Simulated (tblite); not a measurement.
Species: C₁₁H₁₂.
Atom-mapped SMILES: `[CH2:1]=[CH:2][C:3]1=[CH:4][CH:5]=[C:6]([CH3:7])[C:8](=[CH2:9])[CH:10]=[CH:11]1` (hydrogens: H12, H13 on C1; H14 on C2; H15 on C4; H16 on C5; H17, H18, H19 on C7; H20, H21 on C9; H22 on C10; H23 on C11)

Geometry (GFN2-xTB, Å), atoms numbered from 1 in this order:
```xyz
23
C11H12 angstrom
C      3.8356    0.9312    0.1431
C      3.0018   -0.0094    0.5761
C      1.5975   -0.1592    0.2175
C      0.8467   -1.0369    0.9363
C     -0.5259   -1.3830    0.7621
C     -1.5224   -0.6874    0.1750
C     -2.9057   -1.2706    0.1548
C     -1.3821    0.6359   -0.4398
C     -2.3714    1.5368   -0.4334
C     -0.1696    0.8958   -1.2110
C      1.0961    0.5640   -0.9278
H      3.5411    1.7042   -0.5459
H      4.8574    0.9663    0.4804
H      3.3663   -0.7339    1.2947
H      1.3550   -1.5960    1.7143
H     -0.8040   -2.3234    1.2269
H     -2.8806   -2.3455    0.3165
H     -3.5123   -0.8237    0.9428
H     -3.3914   -1.0634   -0.7968
H     -3.2932    1.3864    0.0986
H     -2.2579    2.4845   -0.9320
H     -0.3435    1.4665   -2.1169
H      1.8576    0.8875   -1.6254
```

Computed with GFN2-xTB (tblite): harmonic, unscaled wavenumbers at the GFN2-xTB geometry, gas phase. The method is semi-empirical: single wavenumbers can be off by several per cent or more. One conformer, not necessarily the lowest.

Harmonic wavenumbers (cm⁻¹): 51.8, 61.7, 119.2, 155.8, 200.7, 259.7, 290.7, 320.9, 326.2, 342.4, 378.9, 442.4, 488.0, 531.8, 583.3, 663.5, 680.2, 707.8, 723.9, 738.4, 814.5, 833.3, 853.8, 882.4, 887.9, 902.4, 926.5, 947.1, 1003.7, 1006.9, 1017.7, 1018.1, 1122.8, 1179.4, 1207.9, 1245.6, 1285.3, 1299.7, 1349.9, 1367.5, 1396.7, 1413.2, 1417.5, 1425.0, 1476.7, 1485.5, 1562.2, 1625.5, 1629.2, 1665.5, 1666.1, 2994.4, 3021.8, 3025.8, 3028.1, 3034.5, 3038.5, 3042.6, 3059.3, 3109.1, 3110.9, 3130.4, 3141.8.

A = 2377, B = 730.0, C = 586.9 MHz; mass 144.094 u (most abundant isotopes); point group C1, symmetry number 1.

Problem. Zero-point energy?

Solution. Half the sum of the wavenumbers: 41360 cm⁻¹ = 494.77 kJ/mol.

Problem. What is S at 400 K and 1 bar for an ideal gas of classical rigid rotors and harmonic oscillators?

Solution. Translation 176.95, rotation 129.75, vibration 182.19: S = 488.9 J/(mol K).

Problem. And Cp and H(400 K) − H(0)?

Solution. Cp = 239.20 J/(mol K), of which vibrations give 205.94 (their classical limit is 63 R = 523.8); H(400 K) − H(0) = 52.94 kJ/mol without the zero-point energy, 39.64 from vibrations.

Problem. How do the functions run with temperature in this model?

Solution. 
```json
{"T (K)": "150", "S (J/(mol K))": "330.9", "Cp (J/(mol K))": "104.0", "H − H(0) (kJ/mol)": "9.91", "G − H(0) (kJ/mol)": "-39.73", "ln q(vib)": "2.89"}
{"T (K)": "250", "S (J/(mol K))": "396.5", "Cp (J/(mol K))": "158.3", "H − H(0) (kJ/mol)": "22.99", "G − H(0) (kJ/mol)": "-76.15", "ln q(vib)": "5.62"}
{"T (K)": "298.15", "S (J/(mol K))": "426.7", "Cp (J/(mol K))": "185.3", "H − H(0) (kJ/mol)": "31.27", "G − H(0) (kJ/mol)": "-95.97", "ln q(vib)": "7.00"}
{"T (K)": "600", "S (J/(mol K))": "602.5", "Cp (J/(mol K))": "321.4", "H − H(0) (kJ/mol)": "109.53", "G − H(0) (kJ/mol)": "-251.97", "ln q(vib)": "16.00"}
{"T (K)": "900", "S (J/(mol K))": "748.9", "Cp (J/(mol K))": "399.0", "H − H(0) (kJ/mol)": "218.61", "G − H(0) (kJ/mol)": "-455.37", "ln q(vib)": "24.72"}
```

q(vib) and H(0) count from the zero-point level.

Problem. Blend soft modes into free rotors: weight 1/[1 + (100 cm⁻¹/ν̃)⁴] for the oscillator and the rest for a rotor with moment μB/(μ + B), μ = h/(8π²ν), B = 10⁻⁴⁴ kg m². What vibrational entropy results?

Solution. 170.00 J/(mol K) in place of 182.19, which changes −T·S at 400 K by +4.88 kJ/mol.

Problem. What must be added to the electronic energy to get the Gibbs energy at 400 K and 1 bar?

Solution. ZPE + [H(400 K) − H(0)] − T·S = 494.77 + 52.94 − 195.56 = 352.15 kJ/mol.

Hindered rotation and anharmonicity are outside this model. Other conformers, if any are populated, would add a mixing term that is left out. The structure is chiral; the term R ln 2 for an equal mix with its mirror image is left out.

Hardware: one thread, Arm Neoverse N1, shared host. This covers the Hessian and the dipole derivatives.
